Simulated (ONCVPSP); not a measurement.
# Logarithmic derivatives: Lr (Z = 103), ONCV

ONCVPSP 4.0.1 input, shortened (lines: element, Z, core and valence counts, functional; n l f; lmax; l rc ep ncon nbas qcut; lloc lpopt rc5 dvloc0; l nproj debl; icmod fcfact rcfact), PBE, scalar-relativistic:

```
  Lr 103.00   15    3        4      upf
    1    0    2.00
    2    0    2.00
    2    1    6.00
    3    0    2.00
    3    1    6.00
    3    2   10.00
    4    0    2.00
    4    1    6.00
    4    2   10.00
    4    3   14.00
    5    0    2.00
    5    1    6.00
    5    2   10.00
    6    0    2.00
    6    1    6.00
    5    3   14.00
    7    0    2.00
    7    1    1.00
    3
    0    2.55    0.00    5    8    2.40
    1    4.00    0.00    5    8    2.20
    2    3.50    0.02    5    8    2.90
    3    1.40    0.00    4    9   10.30
    4    1    1.25    0.00
    0    1    0.50
    1    1    1.90
    2    2    2.70
    3    2    3.90
    3    2.25    1.45
```

In the d channel the program set the typed energies aside and used -0.108, 2.592 Ha.

The phase is arctan(r·R′/R) of the radial function R(r), unwrapped; energies in Ha, scanned from -2 to 5 Ha. A pole is an energy at which the radial function vanishes at the test radius. The pseudo phase is shifted by a multiple of π to meet the all-electron one at the reference energy, and phase errors are pseudo minus all-electron; the curves can meet again beyond the range given. Levels narrower than the energy grid can be missing from the lists of poles. Where the grid stepped over a known ghost or core level, its pole and its step of π were put in at the level’s energy.

| channel | radius (bohr) | reference energy (Ha) | poles, all-electron | poles, pseudo | unbroken range about the reference energy with phases within 0.05 rad | phase error 1 Ha above the reference energy (rad) |
| --- | --- | --- | --- | --- | --- | --- |
| s | 2.58 | -0.24 | 1.43 | 0.10, 1.73 | below 0.0 | -3.089 |
| p | 4.07 | -0.07 | -1.19, 0.46, 2.35 | 0.36, 0.99, 2.95 | -1.2 to 0.3 | -2.836 |
| d | 3.55 | -0.11 | 0.07, 1.84, 4.75 | 0.07, 1.85, 4.60 | below 0.5 | +0.046 |
| f | 1.42 | -0.53 | 0.28 | 0.29 | the whole range | +0.000 |

Note: ghosts flagged at negative energy: s at -197.5 eV, p at -108.3 eV; GHOST(+) flagged for s at 2.24 eV, d at 127.5 eV. A true bound ghost makes a file unfit for plane-wave use.

Phases in the d channel:

```json
{"E (Ha)": "-1.98", "all-electron": "1.401", "pseudo": "1.402"}
{"E (Ha)": "-1.62", "all-electron": "1.379", "pseudo": "1.379"}
{"E (Ha)": "-1.26", "all-electron": "1.345", "pseudo": "1.345"}
{"E (Ha)": "-0.90", "all-electron": "1.283", "pseudo": "1.283"}
{"E (Ha)": "-0.54", "all-electron": "1.119", "pseudo": "1.121"}
{"E (Ha)": "-0.18", "all-electron": "-0.626", "pseudo": "-0.625"}
{"E (Ha)": "0.18", "all-electron": "-1.697", "pseudo": "-1.693"}
{"E (Ha)": "0.54", "all-electron": "-2.288", "pseudo": "-2.239"}
{"E (Ha)": "0.90", "all-electron": "-4.217", "pseudo": "-4.173"}
{"E (Ha)": "1.26", "all-electron": "-4.559", "pseudo": "-4.549"}
{"E (Ha)": "1.62", "all-electron": "-4.668", "pseudo": "-4.664"}
{"E (Ha)": "1.98", "all-electron": "-4.739", "pseudo": "-4.737"}
{"E (Ha)": "2.34", "all-electron": "-4.816", "pseudo": "-4.816"}
{"E (Ha)": "2.70", "all-electron": "-4.977", "pseudo": "-4.977"}
{"E (Ha)": "3.06", "all-electron": "-6.320", "pseudo": "-6.217"}
{"E (Ha)": "3.42", "all-electron": "-7.588", "pseudo": "-7.561"}
{"E (Ha)": "3.78", "all-electron": "-7.736", "pseudo": "-7.720"}
{"E (Ha)": "4.14", "all-electron": "-7.795", "pseudo": "-7.783"}
{"E (Ha)": "4.50", "all-electron": "-7.833", "pseudo": "-7.830"}
{"E (Ha)": "4.86", "all-electron": "-7.863", "pseudo": "-10.949"}
```

The ONCVPSP run behind this needed 4.5 s of wall time on one thread (processor not recorded).
